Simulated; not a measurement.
A search over several starts for the lowest SCF solution of CH₃AlCl₂S⁺, that is AlCl2(SMe) with one electron fewer at the given spin, in a small basis.

```yaml
crystal:
  periodic: [false, false, false]
  atoms:
    - {symbol: Al, position_ang: [0.285681, 1.491721, -0.729081]}
    - {symbol: Cl, position_ang: [2.266362, 1.160017, -0.117153]}
    - {symbol: Cl, position_ang: [-0.200884, 3.250976, -1.747653]}
    - {symbol: S, position_ang: [-1.264491, 0.045270, -0.337132]}
    - {symbol: C, position_ang: [-0.390919, -1.281831, 0.593363]}
    - {symbol: H, position_ang: [0.692743, -1.111439, 0.639937]}
    - {symbol: H, position_ang: [-0.588841, -2.235299, 0.085599]}
    - {symbol: H, position_ang: [-0.799670, -1.319415, 1.612120]}
basis:
  gaussian: {orbitals: def2-SVP}
total_charge: 1
magnetization: {spin_polarized: true, initial_magnetization: 1}
hamiltonian: {xc: pbe0, dispersion: d4}
output: {orbitals: {seedname: orbitals}}
```

```sh
$ dft run in.yaml --threads 2 --pin off --events-out ev --progress --plain --max-ram 32768MiB --backend cpu
```

Shortened log:

```
Functional definition: PBE0
937 factors; integrals over basis functions are off by at most 1.4e-3 eV
mean field evaluation 1: about -43522.5861 eV, gradient 3.3e1 eV
mean field evaluation 2: about -43512.0049 eV, gradient 4.9e1 eV
mean field evaluation 4: about -43528.1626 eV, gradient 3.3e0 eV
mean field evaluation 8: about -43528.4017 eV, gradient 5.7e-1 eV
mean field evaluation 16: about -43528.4039 eV, gradient 7.7e-4 eV
mean field evaluation 32: about -43527.6755 eV, gradient 4.9e0 eV
mean field -43528.40387682 eV, -1599.6393378613 hartree, gradient 4.2e-5 eV, S^2 0.754076; 5 other end points of the search recorded, 0 dependent functions left out
reference -43528.40390349 eV, -1599.6393388414 hartree; 36, 35 occupied and 65, 66 virtual orbitals, 937 factors
Total energy: -43528.59785293 eV, -1599.6464663518 hartree
```

It took 4.6 s on 2 threads of AMD EPYC 7R13 on a shared host.
